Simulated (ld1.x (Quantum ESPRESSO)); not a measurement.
O (Z = 8) RRKJ: all-electron and pseudo phase curves

O, norm-conserving RRKJ (Kleinman–Bylander form), made with ld1.x (Quantum ESPRESSO) 7.5 (PBE, non-relativistic). Core [He], reference 2s2 2p3 (charge +1). Waves: 2s (bound): rc 0.70 bohr; 2p (bound): rc 2.10 bohr; 3d channel at -0.1 Ry: rc 1.80 bohr. Local part: the d channel. Core correction: Bessel-smoothed model core, default radius (core density twice the valence density).

The phase is arctan(r·u′/u) with u = r·R(r), unwrapped; energies in Ry, scanned from -5 to 5 Ry. A pole is an energy at which the radial function vanishes at the test radius. The pseudo phase is shifted by a multiple of π to meet the all-electron one at the reference energy, and phase errors are pseudo minus all-electron; the curves can meet again beyond the range given. Levels narrower than the energy grid can be missing from the lists of poles.

**Question.** For each channel, where are the poles, and over which energies does the pseudopotential scatter like the atom?

**Answer.**

```
channel  radius (bohr)  reference energy (Ry)  poles, all-electron  poles, pseudo  unbroken range about the reference energy with phases within 0.05 rad  phase error 1 Ry above the reference energy (rad)
      s           2.29                  -2.91          -2.73, 4.41    -2.73, 4.20                                                              below 0.6                                             -0.000
      p           2.29                  -1.80          -1.56, 4.45          -1.56                                                              below 0.0                                             +0.013
      d           2.29                  -0.10                 3.17           3.19                                                        the whole range                                             +0.002
```

Phases in the d channel:

```csv
E (Ry),all-electron,pseudo
-5.00,1.376,1.376
-4.48,1.365,1.365
-3.96,1.353,1.353
-3.44,1.337,1.337
-2.92,1.318,1.318
-2.40,1.294,1.294
-1.88,1.262,1.262
-1.36,1.218,1.218
-0.84,1.149,1.149
-0.32,1.032,1.032
0.20,0.785,0.785
0.72,0.148,0.149
1.24,-0.792,-0.790
1.76,-1.230,-1.228
2.28,-1.415,-1.413
2.80,-1.518,-1.516
3.32,-1.590,-1.587
3.84,-1.651,-1.645
4.36,-1.713,-1.704
4.88,-1.788,-1.773
```

The calculation behind this took 1.3 s on one thread (processor not recorded).
